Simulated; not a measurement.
Reaction (cleavage of the B–Ge bond): `[BH2][GeH2][Br]` + `BNCC` → `BN(B)CC` + `[GeH3][Br]`

Program: an electronic-structure code. Geometries: PBE0-D4/def2-TZVP. ΔE: electronic, gas phase. CCSD(T)/CBS is the MP2 limit (def2-TZVPP, def2-QZVPP) plus CCSD(T) − MP2 in def2-TZVPP, frozen cores. DFT in def2-TZVPP. HSE06 is defined as in plane-wave codes. For Br, Ge outer-core shells are correlated without core-valence functions, which leaves a few kJ/mol of doubt a bond. Scalar relativity is left out up to krypton. One conformer a species, not always the lowest.

`[BH2][GeH2][Br]`:

Cartesian coordinates in Å:
```
B 1.253 -0.138 -0.304
Ge -0.769 0.006 0.024
Br -1.221 0.987 2.081
H 1.632 -0.634 -1.323
H 2.045 0.260 0.491
H -1.476 0.887 -1.023
H -1.464 -1.367 0.054
```

`BNCC`:

Cartesian coordinates in Å:
```
B -1.164 0.650 1.503
N -0.869 0.277 0.204
C 0.403 0.407 -0.476
C 0.994 -0.933 -0.872
H -2.269 0.460 1.923
H -0.305 1.153 2.171
H -1.586 -0.155 -0.361
H 1.079 0.935 0.200
H 0.285 1.036 -1.366
H 0.323 -1.477 -1.544
H 1.945 -0.798 -1.391
H 1.165 -1.555 0.009
```

`BN(B)CC`:

```xyz
14

B     0.885   -0.587   -1.488
N     0.280   -0.632   -0.206
B    -0.482   -1.756    0.204
C     0.420    0.516    0.698
C    -0.686    1.530    0.494
H     1.526    0.378   -1.797
H     0.747   -1.511   -2.230
H    -0.974   -1.759    1.297
H    -0.614   -2.674   -0.546
H     0.410    0.151    1.728
H     1.393    0.980    0.524
H    -1.664    1.078    0.678
H    -0.566    2.376    1.175
H    -0.676    1.912   -0.530
```

`[GeH3][Br]`:

Z-matrix (Å, degrees):
```
Ge
Br 1 2.309
H 1 1.532 2 107.2
H 1 1.532 2 107.2 3 -120.0
H 1 1.532 2 107.2 3 120.0
```

Question: Is it downhill or uphill in electronic energy at CCSD(T)/CBS, and by how much? (Best estimate.)

Answer: Computed: Downhill: ΔE = -1.11 eV.

Question: What do these levels give: PBE-D4, revPBE-D4, B97M-V, HSE06-D4, PBE, r2SCAN0? (An estimate is asked.)

Answer: The calculation gave: PBE-D4 -1.04, revPBE-D4 -1.05, B97M-V -1.13, HSE06-D4 -1.07, PBE -1.01, r2SCAN0 -1.11 eV.

Largest T1 diagnostic among the species: 0.012.

From PBE to PBE0 (25 % exact exchange), in def2-TZVPP and without D4, ΔE moves by −0.04 eV. The D4 term adds −0.04 eV with B3LYP and −0.02 eV with PBE0; it sums over pairs of atoms, weighted by their polarisabilities, and B3LYP, whose exchange is more repulsive, gets the larger term. At CCSD(T), def2-SVP lies −0.14 eV from the extrapolated value and def2-TZVPP −0.02 eV.

B3LYP here is the variant with VWN-RPA as its local correlation; programs differ in this.

Wall times of runs on species here (5 to 14 atoms): revPBE-D4/def2-TZVPP single point (4 runs), 0.6 to 2.7 s each; PBE0-D4/def2-TZVPP single point (4 runs), 0.85 to 3.7 s each; CCSD(T)/def2-SVP single point (4 runs), 1.1 to 7.5 s each; B97M-V/def2-TZVPP single point (4 runs), 2.7 to 14 s each; MP2/def2-QZVPP single point (4 runs), 4.4 to 32 s each; PBE0-D4/def2-TZVP vibrational analysis (4 runs), 21 s to 2.9 min each. They ran on 2 to 4 threads of various AMD EPYC and Arm Neoverse processors (where recorded). Some hosts were shared, and the program was a development build.
